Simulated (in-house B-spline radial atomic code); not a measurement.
A radial electron density 4πr²n(r) was computed for an atom or ion in its tabulated ground configuration with an all-electron radial atomic-structure program (B-spline basis); method: Dirac-Kohn-Sham OLYP, spherical fractional occupations. Columns: r (bohr), 4πr²n(r) (electrons per bohr), bar.

```
0.000355    3.263 #
0.000436    4.478 #
0.000536    6.122 ##
0.000659    8.325 ##
0.000809    11.23 ###
0.000994    15.06 ####
 0.00122    20.02 #####
  0.0015    26.42 #######
 0.00184    34.39 #########
 0.00226    44.22 ############
 0.00278    56.03 ###############
 0.00342    69.56 ###################
  0.0042    84.12 #######################
 0.00516    98.81 ###########################
 0.00634      112 ###############################
 0.00779    121.9 #################################
 0.00957    126.6 ###################################
  0.0118    125.3 ##################################
  0.0144    119.8 #################################
  0.0177    113.5 ###############################
  0.0218    112.5 ###############################
  0.0268    121.4 #################################
  0.0329      139 ######################################
  0.0404    156.2 ###########################################
  0.0497    160.6 ############################################
   0.061      148 #########################################
   0.075    131.5 ####################################
  0.0921      131 ####################################
   0.113    146.7 ########################################
   0.139    151.9 ##########################################
   0.171    126.6 ###################################
    0.21    95.16 ##########################
   0.258    91.91 #########################
   0.317    104.7 #############################
   0.389    95.89 ##########################
   0.478    64.24 ##################
   0.587    38.98 ###########
   0.721     30.4 ########
   0.886    26.04 #######
    1.09    17.66 #####
    1.34    8.494 ##
    1.64    2.865 #
    2.02   0.6228 
    2.48   0.0862 
    3.05  0.00586 
    3.74 0.0001804
```

Problem. Which atom or ion is it?
A. At8+
B. At9+
C. Rn8+
D. Ra9+

Solution. A. The area under the curve, ∫4πr²n dr = ∫r·4πr²n d(ln r) on this logarithmic grid, is 77 electrons, which only this option has. The configuration is [Xe] 4f14 5d9.

The run behind this took 2.5 s on one thread (processor not recorded).
